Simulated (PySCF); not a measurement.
Compound: butoxytrimethylsilane, C7H18OSi.
SMILES with atom numbers: `[CH3:1][CH2:2][CH2:3][CH2:4][O:5][Si:6]([CH3:7])([CH3:8])[CH3:9]` (hydrogens: H10, H11, H12 on C1; H13, H14 on C2; H15, H16 on C3; H17, H18 on C4; H19, H20, H21 on C7; H22, H23, H24 on C8; H25, H26, H27 on C9)

Computed by this run: PBE0-D3(BJ)/def2-SVP geometry optimisation, gas phase in PySCF 2.14.0; density fitting, grid level 2; the optimiser is geomeTRIC in internal coordinates, started from a GFN2-xTB structure.

Step 0: E = -17456.0741 eV
```
atom  x, y, z in Å  |  force x, y, z in eV/Å
C1      3.7533   -0.8646   -1.2649   -0.512   0.470   0.064
C2      2.5631   -0.0032   -0.8643    0.361  -0.614   0.455
C3      2.0885   -0.3118    0.5535   -0.549   0.733  -0.510
C4      0.8282    0.4735    0.9061    0.090  -0.445  -0.234
O5     -0.2125    0.1064    0.0424    1.252  -0.083  -0.111
Si6    -1.8292    0.1872    0.2525   -1.696   0.000  -0.007
C7     -2.4727   -0.4420   -1.4174    0.071   0.360   0.925
C8     -2.4041    1.9730    0.6137    0.438  -0.855  -0.224
C9     -2.4038   -0.9307    1.6913    0.442   0.497  -0.732
H10     4.0798   -0.6215   -2.2733    0.221   0.025  -0.417
H11     4.5873   -0.7041   -0.5847    0.416   0.005   0.246
H12     3.4868   -1.9188   -1.2357   -0.042  -0.477  -0.004
H13     2.8350    1.0529   -0.9300    0.013   0.389  -0.075
H14     1.7329   -0.1789   -1.5496   -0.292   0.052  -0.233
H15     1.8648   -1.3771    0.6359   -0.051  -0.381   0.124
H16     2.8710   -0.0675    1.2750    0.275   0.021   0.283
H17     0.5456    0.2768    1.9468   -0.021   0.004   0.381
H18     1.0117    1.5504    0.8001    0.142   0.302   0.087
H19    -2.1770    0.2115   -2.2311    0.207   0.405  -0.354
H20    -2.0926   -1.4335   -1.6389    0.253  -0.518  -0.013
H21    -3.5558   -0.4952   -1.4125   -0.630  -0.039  -0.027
H22    -2.0550    2.3133    1.5855    0.188   0.106   0.479
H23    -3.4856    2.0604    0.6100   -0.590  -0.054  -0.007
H24    -2.0179    2.6640   -0.1307    0.207   0.299  -0.399
H25    -2.1122   -1.9637    1.5243    0.173  -0.497  -0.134
H26    -1.9677   -0.6188    2.6369    0.225   0.203   0.440
H27    -3.4819   -0.9115    1.8122   -0.589   0.090  -0.004
```

Question: Estimate the geometry and energy of step 1. (The exact step hangs on the optimiser's Hessian estimate; all steps are aligned on step 0, rigid shifts and turns removed.)

Answer: E = -17456.2227 eV, largest force 0.194 eV/Å
```
atom  x, y, z in Å  |  force x, y, z in eV/Å
C1      3.8143   -0.8364   -1.2207    0.028  -0.036  -0.010
C2      2.6053   -0.0011   -0.8405   -0.051   0.035  -0.003
C3      2.0792   -0.2991    0.5562    0.028  -0.034   0.009
C4      0.8009    0.4471    0.8840   -0.051   0.049  -0.021
O5     -0.2049    0.0706   -0.0163   -0.137  -0.073  -0.117
Si6    -1.8661    0.1699    0.2148    0.024   0.068   0.094
C7     -2.6466   -0.4231   -1.3795    0.137  -0.020  -0.038
C8     -2.3426    1.9554    0.5705   -0.036  -0.025   0.051
C9     -2.3563   -0.9408    1.6525   -0.037   0.040   0.016
H10     4.1712   -0.5950   -2.2341    0.002  -0.008   0.016
H11     4.6540   -0.6748   -0.5243   -0.007  -0.006  -0.010
H12     3.5728   -1.9121   -1.2010    0.024   0.015  -0.001
H13     2.8565    1.0737   -0.9086   -0.033  -0.030  -0.019
H14     1.7852   -0.1753   -1.5572    0.032   0.038   0.009
H15     1.8752   -1.3819    0.6477    0.031   0.040   0.029
H16     2.8456   -0.0500    1.3131   -0.039  -0.022  -0.010
H17     0.5044    0.2383    1.9314    0.014  -0.004  -0.016
H18     0.9793    1.5397    0.8111   -0.004  -0.022   0.042
H19    -2.3679    0.2366   -2.2165    0.003  -0.013   0.010
H20    -2.2945   -1.4385   -1.6213   -0.007   0.010  -0.007
H21    -3.7463   -0.4508   -1.3226    0.018   0.028   0.073
H22    -1.9459    2.2972    1.5405    0.007  -0.020  -0.011
H23    -3.4387    2.0713    0.6046    0.019  -0.008   0.005
H24    -1.9582    2.6364   -0.2057    0.005  -0.050  -0.020
H25    -2.0727   -1.9886    1.4636    0.008   0.027  -0.038
H26    -1.8768   -0.6305    2.5952    0.001   0.017  -0.025
H27    -3.4464   -0.9118    1.8162    0.018   0.004  -0.009
```

The energy changes by -0.1487 eV. The first-order estimate −F·Δx gives -0.3154 eV and the mean of the old and new forces, exact on a quadratic surface, -0.1502 eV. The step makes an angle of 81° with the force vector and moves no atom by more than 0.215 Å.

What follows is the cost of the whole optimisation. Hardware: an Intel Xeon Platinum 8488C with one thread, no GPU, shared host. Cost: 5.3 min, 1.1 GiB resident at most.
